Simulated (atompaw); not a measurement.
# How hard is this Zr PAW (atompaw) potential?

```
Element                 : zirconium
Generator               : atompaw 4.2.0.5
Type                    : PAW
Functional              : LDA (PW92)
Relativity              : non-relativistic
Frozen core             : [Kr]
Valence charge          : 4
Reference configuration : 4d2 5s1 5p0 (charge +1)
Partial waves           : 5s (bound): rc 3.00 bohr; 5s channel at 2.65 Ry: rc 3.00 bohr; 5p (bound, empty): rc 3.00 bohr; 5p channel at 1 Ry: rc 3.00 bohr; 4d (bound): rc 3.00 bohr; 4d channel at -0.2 Ry: rc 3.00 bohr; 4f channel at 0.05 Ry: rc 3.00 bohr
Local potential         : bessel scheme, radius 2.35 bohr
Core correction         : smooth core density matched at 2.20 bohr
Augmentation charge     : sinc compensation charge, radius 2.65 bohr; PAW radius 3.00 bohr; waves and projectors: custom rrkj gramschmidtortho
```

The pseudo-atom Hamiltonian at the reference potential is diagonalised in spherical Bessel functions j_l(qr) that vanish at 20 bohr, with q² up to the cutoff. All-electron valence levels (Ry): 5s -0.7306, 5p -0.4718, 4d -0.7719.

Question: How do the lowest levels (Ry) of each channel move with the cutoff, and are there ghosts?

Answer:

| cutoff (Ry) | s #1 | p #1 | p #2 | d #1 | f #1 | f #2 | Σ f·Δε (mRy) |
| --- | --- | --- | --- | --- | --- | --- | --- |
| 8 | -0.7306 | -0.4717 | -0.1438 | -0.7661 | -0.0717 | 0.0175 | 11.8 |
| 10 | -0.7306 | -0.4717 | -0.1438 | -0.7709 | -0.0717 | 0.0173 | 2.2 |
| 12 | -0.7306 | -0.4718 | -0.1438 | -0.7717 | -0.0718 | 0.0172 | 0.5 |
| 15 | -0.7306 | -0.4718 | -0.1438 | -0.7717 | -0.0718 | 0.0172 | 0.4 |
| 18 | -0.7306 | -0.4718 | -0.1438 | -0.7719 | -0.0718 | 0.0172 | 0.1 |
| 400 | -0.7307 | -0.4718 | -0.1438 | -0.7720 | -0.0718 | 0.0172 | 0.0 |

Result: no extra level below or beside the all-electron valence levels (s, p, d, f tested); 10 mRy is reached at 10 Ry and 1 mRy at 12 Ry.

Run time: the atompaw run behind this took 0.53 s of wall time on one thread (processor not recorded).
